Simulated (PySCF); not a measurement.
Species: C₄H₆F₂NO (doublet state).
Z-matrix (Å and degrees, GFN2-xTB geometry), rows numbered from 1:
```
C 
C   1  1.4880
N   2  1.2533  1  120.09
C   2  1.5235  1  117.14  3  -178.20
O   4  1.4518  2  112.78  1   -33.21
C   5  1.3043  4  121.55  2   105.73
F   6  1.3562  5  117.29  4   -96.47
F   6  1.3502  5  117.99  4    34.57
H   1  1.0849  2  109.54  3    -0.84
H   1  1.0887  2  109.79  3  -121.43
H   1  1.0889  2  110.33  3   119.91
H   3  1.0163  2  117.05  1   179.51
H   4  1.0961  2  108.90  1    89.05
H   4  1.0936  2  110.36  1  -151.57
```

The hyperfine couplings belong to this conformer and change with its torsions.

Identity: `[H]/N=C(/C)CO[C](F)F` [radical].

Computed with PySCF, UKS B3LYP, pcH-1 on C F H N O, non-relativistic, mean-field spin-orbit, GIAO. One conformer (not necessarily the lowest) at the GFN2-xTB geometry, without solvent, vibrations or thermal averaging. A GFN2-xTB geometry isn't a minimum of the functional, and hyperfine couplings can be far from their values at a DFT geometry. The SCF solution wasn't tested for stability.

Q: What is the g tensor, term by term?

A: 
```csv
Δg (ppm),1,2,3
relativistic mass correction,-272,-272,-272
gauge correction,31,-88,-51
orbital Zeeman/spin–orbit,-249,1838,2042
total,-489,1478,1720
```

So g = 2.00183, 2.00380, 2.00404 and g_iso = 2.00322; the tensor is close to axial: the two nearest values differ by 11 % of g3 − g1. 

Q: What are the electron Larmor frequencies g μB B/h along the three axes at 340 mT?

A: 9.5262, 9.5355, 9.5367 GHz for g1, g2 and g3, a range of 10.5 MHz.

Q: At 9.78 GHz, how far is the centre of the isotropic spectrum from where a free electron (g = 2.002319) resonates?

A: B = hν/(g μB) with μB/h = 13.99624 MHz/mT gives 348.97 mT for the free electron and 348.82 mT at g_iso, 0.16 mT lower.

Q: In a frozen sample, at which fields do the three g values resonate at 9.5, 34, 94 and 263 GHz (hyperfine left aside), and which band first spreads them over more than twice a line width of 0.3 mT?

A: 
| band | GHz | B(g3) mT | B(g2) mT | B(g1) mT | spread mT |
| --- | --- | --- | --- | --- | --- |
| X | 9.5 | 338.69 | 338.73 | 339.07 | 0.37 |
| Q | 34.0 | 1212.16 | 1212.31 | 1213.50 | 1.34 |
| W | 94.0 | 3351.28 | 3351.68 | 3354.97 | 3.70 |
| J | 263.0 | 9376.44 | 9377.57 | 9386.79 | 10.35 |

The spread grows in proportion to the frequency. Q band is the first where it exceeds 0.6 mT.

The largest Mulliken spin populations are on C6 (+0.80) and F7 (+0.06). C6 is the only atom above +0.15. The angles at C6 add up to 342.7°, so it is pyramidal.

The HOMO–LUMO gaps are 5.88 eV among the α and 5.31 eV among the β orbitals.

On one thread of an Arm Neoverse V2, no GPU, shared host with 96 logical CPUs at a one-minute load of 49, this took 44 s of wall time (grids of density and orbitals included) and 0.96 GiB of memory at its peak.
